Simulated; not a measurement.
The francium ion Fr47+, configuration [Kr] 4d4.

Calculated with a radial shooting solver on a logarithmic mesh with Libxc functionals: Dirac Kohn-Sham, exchange-only PBE, spin-unpolarised, spherical densities, finite nucleus; open shells fill j = l - 1/2 first; Fermi nuclear charge, rms radius 5.6951 fm.

Energy parts (hartree):
part                   energy
total             -22794.8975
kinetic            27431.8060
electron-nucleus  -54669.3073
Hartree             4778.7416
exchange            -336.1378

Orbitals (lengths in bohr, moments of r in powers of bohr; r(90%) holds 90 % of the orbital's charge):
orbital  occ.  eigenvalue (hartree)      <r^2>  <1/r>  r(90%)       <r^4>
1s1/2       2             -3800.383  0.0003058  111.3  0.0273   2.628e-07
2s1/2       2             -764.0369   0.004542  27.83  0.0968  0.00003655
2p1/2       2             -739.0645   0.003162  27.79  0.0842  0.00002121
2p3/2       4             -632.1109   0.004331  21.37  0.0969  0.00003679
3s1/2       2             -250.0271    0.02879  10.29   0.233    0.001247
3p1/2       2             -238.8566    0.02594  10.20   0.225    0.001062
3p3/2       4             -213.9737    0.03176  8.523   0.247    0.001562
3d3/2       4             -196.1367    0.02390  8.404   0.221   0.0009887
3d5/2       6             -190.9163    0.02544  8.047   0.228    0.001105
4s1/2       2             -113.6424     0.1166  4.840   0.456     0.01896
4p1/2       2             -108.6926     0.1143  4.762   0.455     0.01856
4p3/2       4             -100.7392     0.1327  4.188   0.489     0.02478
4d3/2       4             -92.98458     0.1245  4.066   0.481     0.02269
4d5/2       0             -91.32952     0.1296  3.944   0.490     0.02448
5s1/2       0             -64.52355     0.3445  2.742   0.770      0.1588
5p1/2       0             -62.15022     0.3479  2.697   0.777      0.1633
5p3/2       0             -58.75339     0.3894  2.450   0.820      0.2038

The highest occupied level is 4d3/2 at -2530.2 eV. Summed over all electrons, <r^2> = 2.009 bohr^2, which gives a Langevin (diamagnetic) susceptibility term of -1.59 x 10^-6 cm^3/mol. The density falls to 0.001 e/bohr^3 at r = 0.91 bohr. For comparison, the ionisation energy in NIST's Atomic Spectra Database is 2564 eV (theoretical). In exact Kohn-Sham theory the highest level is minus the ionisation energy, but local and semilocal functionals leave it too shallow, through self-interaction and a potential that decays too fast; potentials with the right tail come closer. The electron density at the nucleus is 4.089e+06 e/bohr^3.

Beside tabulated values, note that spin-unpolarised runs miss the spin-polarisation part of the exchange energy of open shells.

Timing: the run behind this needed 0.11 s of wall time on one thread (processor not recorded).
